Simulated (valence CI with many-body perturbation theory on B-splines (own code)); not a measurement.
# Hyperfine factors and g values of Sg43+

Calculated by relativistic CI+MBPT: three valence electrons over a frozen Dirac-Fock core [Kr] 4d10 4f14, radial functions for each j: 11 s, 11 p, 10 d, 8 f, 5 g, 2 h, with the one-electron correlation potential Σ1 (screened to all orders), the two-electron term Σ2, the three-electron term Σ3, Breit, model QED; selected single and double excitations, second order for the rest, scaled by the run's own slope (own B-spline code, finite nucleus).

The last digits are not significant, and no measured levels were compared; by estimate large intervals hold to a few tenths of a per cent, small ones and those within an open d or f shell to about a per cent. The list stops below the first excitations out of the core. The start configuration was taken from a lighter ion of the sequence.

A/g_I is the dipole constant over the nuclear g factor μ/I (μ in nuclear magnetons, uniformly magnetised nucleus), B/Q the quadrupole constant per barn. Both hold the static response of the core; the bare values leave it out. Large factors of s and p1/2 electrons are usually good to 5 to 10 %; those of open d and f shells near neutrality can be off by tens of per cent, and small factors of p3/2, d and f electrons come from cancelling terms and can be off by a factor of two or in sign, in half-filled shells by more. B is blank for J = 1/2, where it vanishes, and for nearly pure S terms. Energies count from the lowest level.

Levels are named by their leading jj configuration (3d3/2^4 stands for four electrons in 3d with j = 3/2), which in mixed levels can hold well under half, so a name can repeat and another be missing. Letters in brackets count levels of one name in rising energy.

| Level | E (cm⁻¹) | g | A/g_I (MHz) | A/g_I bare | B/Q (MHz/b) | B/Q bare |
| --- | --- | --- | --- | --- | --- | --- |
| (5s^2 5p1/2) J=1/2 | 0 | 0.659 | 1540000 | 1480000 |  |  |
| (5s 5p1/2^2) J=1/2 | 797850 | 2.077 | 3950000 | 3810000 |  |  |
| (5s^2 5p3/2) J=3/2 | 1517500 | 1.330 | 63300 | 58500 | 156000 | 149000 |
| (5s 5p1/2 5p3/2) J=3/2 [a] | 2224700 | 1.632 | 765000 | 735000 | 128000 | 122000 |
| (5s 5p1/2 5p3/2) J=5/2 | 2281600 | 1.340 | 1140000 | 1090000 | 127000 | 122000 |
| (5s 5p1/2 5p3/2) J=3/2 [b] | 2351300 | 1.018 | 87800 | 82400 | 83200 | 79700 |
| (5s 5p1/2 5p3/2) J=1/2 | 2356700 | 1.290 | -1700000 | -1640000 |  |  |

Time and hardware: a run of the calculation behind this took 87 s of wall time on one thread of Arm Neoverse V2. The host was shared, so the time is rough.
